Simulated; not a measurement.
Reactions of BGaH6SSi (`B[S][GaH][SiH3]`).

Calculated with an electronic-structure code (gas phase, PBE0-D4/def2-TZVP geometries, no zero-point term in ΔE). CBS: MP2 limit from def2 TZ/QZ plus the TZ coupled-cluster correction, frozen cores. This one scheme is used for every species, atoms too. Open shells (•) are unrestricted, without spin–orbit coupling. Spin–orbit coupling would lower the free atoms: a little for B, S, Si; clearly for Ga. For Ga, Ge outer-core shells are correlated without core-valence functions, so the limit isn't a true one: a few kJ/mol of doubt a bond, and 10 to 20 or more in all where bonds break to atoms. Scalar relativity is left out up to krypton. One conformer a species, not always the lowest. Close contacts that the SMILES don't draw, and that count in the energies: O···B 1.66 Å in `BC(O)O`.

```csv
reaction,MP2/CBS(def2) (kJ/mol),CCSD/CBS(def2) (kJ/mol),HF/CBS(def2) (kJ/mol)
`B[S][GaH][SiH3]` + `C[SiH](O)F` → `BO[SiH](C)F` + `[SiH3][GaH][SH]`,-49,-56,-75
`B[S][GaH][SiH3]` + `BC(O)O` → `[BH2][GaH][SiH3]` + `BSC(O)O`,147,131,116
`B[S][GaH][SiH3]` → B• + Ga• + 6 H• + S• + Si•,2930,2892,2239
`B[S][GaH][SiH3]` + `F[CH2][GeH3]` → `[F][GaH][SiH3]` + `BS[CH2][GeH3]`,-81,-71,-65
`B[S][GaH][SiH3]` + `C[SiH](N)Cl` → `BN[SiH](C)Cl` + `[SiH3][GaH][SH]`,-48,-53,-58
`B[S][GaH][SiH3]` + HCl → `[SiH3][GaH][Cl]` + `BS`,-36,-42,-62
`B[S][GaH][SiH3]` + `N=CF` → `BC(=N)F` + `[SiH3][GaH][SH]`,86,79,71
`B[S][GaH][SiH3]` + `NCS` → `BNCS` + `[SiH3][GaH][SH]`,-72,-75,-79
`B[S][GaH][SiH3]` + H–F → `[F][GaH][SiH3]` + `BS`,4,-5,-32
`B[S][GaH][SiH3]` + `C=C[SiH2]O` → `O[SiH2][GaH][SiH3]` + `BSC=C`,130,125,137
```

(1) Give the CCSD(T)/CBS values in the same order. (Estimate.)

Largest T1 diagnostic: 0.015, for `BS`.

Results:

(1) The program gave: -53, 136, 2927, -72, -51, -39, 81, -74, -2, 124 kJ/mol.

Wall times of runs on species here (2 to 12 atoms): PBE0-D4/def2-TZVP relaxation (23 runs), 0.65 s to 3.7 min each on 2 to 4 threads, plus one NVIDIA H100 GPU for 2 of the runs; PBE0-D4/def2-TZVP vibrational analysis (18 runs), 1.2 s to 4 min each on 2 to 4 threads, plus one NVIDIA H100 GPU for 2 of the runs. They ran on various AMD EPYC, Arm Neoverse and Intel Xeon processors (where recorded). Some hosts and some GPUs were shared, so the times are rough. The program was a development build.
